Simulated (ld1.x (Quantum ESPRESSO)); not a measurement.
**How hard is this magnesium (Mg) PAW potential?**

Mg (Z = 12), PAW, made with ld1.x (Quantum ESPRESSO) 7.5 (PBEsol, scalar-relativistic). Core [He], reference 2s2 2p6 3s2 3p0. Waves: 2s (bound): rcut 1.10, rcutus 1.40 bohr; 3s (bound): rcut 1.10, rcutus 1.40 bohr; 2p (bound): rcut 1.05, rcutus 1.45 bohr; 3p (bound, empty): rcut 1.05, rcutus 1.45 bohr. Local part: all-electron potential smoothed inside 1.20 bohr (lloc = -1). Core correction: Bessel-smoothed model core inside 1.25 bohr. Augmentation charge: PSQ, inside the norm-conserving radii.

The pseudo-atom Hamiltonian at the reference potential is diagonalised in spherical Bessel functions j_l(qr) that vanish at 20 bohr, with q² up to the cutoff. All-electron valence levels (Ry): 2s -5.8500, 3s -0.3439, 2p -3.4214, 3p -0.0959.

Question: How do the lowest levels (Ry) of each channel move with the cutoff, and are there ghosts?

Answer:

```
cutoff (Ry)     s #1     s #2     p #1     p #2    p #3    d #1    f #1  Σ f·Δε (mRy)
          8  -5.5431  -0.2459  -2.5998  -0.0448  0.0605  0.0549  0.1085        5739.8
         15  -5.7956  -0.2729  -3.2726  -0.0630  0.0540  0.0548  0.1085        1144.2
         30  -5.8492  -0.3110  -3.4156  -0.0724  0.0513  0.0548  0.1085         102.7
         45  -5.8497  -0.3412  -3.4210  -0.0836  0.0483  0.0548  0.1085           8.7
         70  -5.8500  -0.3437  -3.4214  -0.0955  0.0455  0.0548  0.1085           1.0
        100  -5.8500  -0.3439  -3.4214  -0.0959  0.0454  0.0548  0.1085           0.2
        400  -5.8500  -0.3439  -3.4215  -0.0959  0.0454  0.0548  0.1085           0.0
```

Result: no extra level below or beside the all-electron valence levels (s, p, d, f tested); 10 mRy is reached at 45 Ry and 1 mRy at 80 Ry.

Test run stopped at test 3 of 7 (negative rho), 2 before it not solved.

The run behind this needed 1.6 s on one thread (processor not recorded).
